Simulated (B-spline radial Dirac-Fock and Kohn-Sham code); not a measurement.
**Lr⁴⁺: non-radiative channels of the N4 vacancy**

System: lawrencium as Lr⁴⁺, configuration [Rn] 5f13.

Input file task.json (cfg lists n, l and occupation; rrms is the nuclear radius in fm):

```json
{"items": [{
  "Z": 103,
  "q": 4,
  "cfg": [[1, 0, 2], [2, 0, 2], [2, 1, 6], [3, 0, 2], [3, 1, 6], [3, 2, 10], [4, 0, 2], [4, 1, 6], [4, 2, 10], [4, 3, 14], [5, 0, 2], [5, 1, 6], [5, 2, 10], [5, 3, 13], [6, 0, 2], [6, 1, 6]],
  "A": 266,
  "rrms": 5.9465,
  "do": ["binding", "quiet", "decay"],
  "holes": ["K", "L1", "L2", "L3", "M1", "M2", "M3", "M4", "M5", "N1", "N2", "N3", "N4", "N5", "N6", "N7"]
}]}
```

Command: `python xray_run.py task.json out`

Calculated with a B-spline atomic structure program, using independent-particle radiative and Coulomb Auger rates from relativistic LDA hole-state orbitals, with Dirac-Fock energies. Kinetic energies are configuration averages from the vacuum level; the two-hole energies are estimated from single-hole states.

```csv
transition,kinetic energy (eV),width (meV),share (%)
N4-N6O2,–,818,12.8
N4-N6O3,–,899,14.0
N4-N6O4,–,909,14.2
N4-N6O5,–,941,14.7
N4-N7O4,–,948,14.8
N4-N6P1,–,184,2.9
N4-N6P2,–,149,2.3
N4-O1O4,421.1,84.2,1.3
N4-N6P3,–,134,2.1
N4-N6O6,–,101,1.6
N4-N6O7,–,98.4,1.5
N4-O3O4,628.8,128,2.0
N4-O4O4,763.1,87.3,1.4
N4-O4O5,780.3,168,2.6
N4-O4O6,934.2,95.7,1.5
N4-O4O7,936.3,132,2.1
```

A dash stands for an energy that rests on an unreliable hole state.

Coster-Kronig rates are the weakest part of this model and often come out 1.5 to 2.5 times too large. Channels within a few eV of threshold rest on estimated energies and may be closed in reality. The listed channels hold 92 % of the non-radiative rate. Summed by principal shells, of 6.41 eV in all: NNO 76.6 %, NOO 14.7 %, NNP 7.7 %, NOP 1.0 %.
